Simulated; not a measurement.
All-electron atom: neutral curium in [Rn] 5f7 6d1 7s2. Method: scalar-relativistic Kohn-Sham, PBE, spin-unpolarised, spherical densities, point nucleus; computed with a radial shooting solver on a logarithmic mesh with Libxc functionals.

Local quantities along the radius. ELF = 1/(1 + alpha^2) is the electron localisation function; alpha = (tau - tau_W)/tau_unif compares the Pauli kinetic energy density with that of the uniform gas; 4 pi r^2 rho is in e/bohr; -r V(r) is the screened charge that the Kohn-Sham potential presents (atomic units). tau is taken from the large components.

r (bohr)     ELF    alpha  4 pi r^2 rho  -r V(r)
0.0009955  1.000  0.01994         27.97    95.36
0.001168   1.000  0.02180         33.95    95.23
0.001371   0.999  0.02410         40.97    95.08
0.001609   0.999  0.02697         49.10    94.91
0.001888   0.999  0.03062         58.35    94.71
0.002216   0.999  0.03534         68.69    94.48
0.0026     0.998  0.04158         79.97    94.21
0.003051   0.998  0.04998         91.88    93.89
0.003581   0.996  0.06158         104.0    93.53
0.004202   0.994  0.07802         115.6    93.11
0.004931   0.990   0.1020         126.0    92.62
0.005787   0.981   0.1379         134.2    92.06
0.006791   0.964   0.1934         139.3    91.42
0.007969   0.927   0.2807         140.8    90.69
0.009352   0.851   0.4190         138.6    89.86
0.01097    0.715   0.6310         133.5    88.90
0.01288    0.540   0.9236         127.4    87.82
0.01511    0.396    1.236         123.1    86.60
0.01774    0.336    1.407         123.9    85.21
0.02081    0.368    1.312         131.9    83.67
0.02442    0.481    1.039         147.4    81.96
0.02866    0.623   0.7782         167.0    80.06
0.03363    0.721   0.6224         184.0    77.93
0.03947    0.745   0.5846         191.3    75.57
0.04632    0.685   0.6774         185.0    72.98
0.05436    0.535   0.9315         169.0    70.14
0.06379    0.383    1.269         154.3    67.06
0.07485    0.360    1.333         152.7    63.76
0.08714    0.478    1.044         165.5    60.46
0.1023     0.641   0.7481         182.1    56.78
0.12       0.704   0.6492         183.1    52.91
0.1408     0.617   0.7886         161.0    48.87
0.1653     0.402    1.219         130.4    44.70
0.1939     0.315    1.474         116.1    40.47
0.2276     0.474    1.054         124.7    36.32
0.2671     0.669   0.7027         136.1    32.21
0.3134     0.711   0.6370         126.2    28.24
0.3678     0.593   0.8284         95.12    24.52
0.4316     0.368    1.312         64.03    21.07
0.5065     0.317    1.467         48.71    17.92
0.5944     0.510   0.9792         45.40    15.11
0.6975     0.637   0.7555         42.07    12.50
0.8186     0.578   0.8539         34.13    10.12
0.9606     0.453    1.100         25.12    8.061
1.127      0.406    1.210         18.53    6.356
1.323      0.464    1.074         14.16    4.988
1.552      0.526   0.9492         10.52    3.889
1.822      0.492    1.017         7.095    3.006
2.138      0.356    1.346         4.335    2.307
2.509      0.222    1.872         2.563    1.775
2.944      0.189    2.068         1.619    1.396
3.455      0.273    1.630         1.120    1.150
4.054      0.429    1.153        0.7745   0.9666
4.758      0.504   0.9911        0.4811   0.7877
5.583      0.415    1.188        0.2530   0.6190
6.552      0.208    1.953        0.1103   0.5063
7.689      0.054    4.186       0.03924   0.4256
9.023      0.008    11.30       0.01113   0.3280
10.59      0.001    37.10      0.002477   0.2210
12.43      0.000    140.3     0.0004345   0.1330

On this mesh the ELF has minima near r = 0.018, 0.075, 0.19, 0.51, 1.1, 2.9 bohr, which separate the shells, and maxima near 0.039 (0.75), 0.12 (0.70), 0.31 (0.71), 0.70 (0.64), 1.6 (0.53), 4.8 (0.50).

Self-consistent cycle (total energy in hartree, residual of the potential): 1: -31224.70684, 1e+01; 2: -31226.83379, 6e+00; 3: -31226.02177, 1e+00; 4: -31225.64266, 2e-01; 5: -31225.64979, 4e-02; 6: -31225.65736, 9e-03; 7: -31225.65788, 2e-03; 8: -31225.65792, 1e-03; 9: -31225.65792, 1e-04; 10: -31225.65792, 3e-05; 11: -31225.65792, 2e-06; 12: -31225.65792, 2e-07; 13: -31225.65792, 9e-08; 14: -31225.65792, 2e-09.

Run time: the run behind this took 0.21 s on one thread of AMD EPYC 7R43. The host was shared with other jobs.
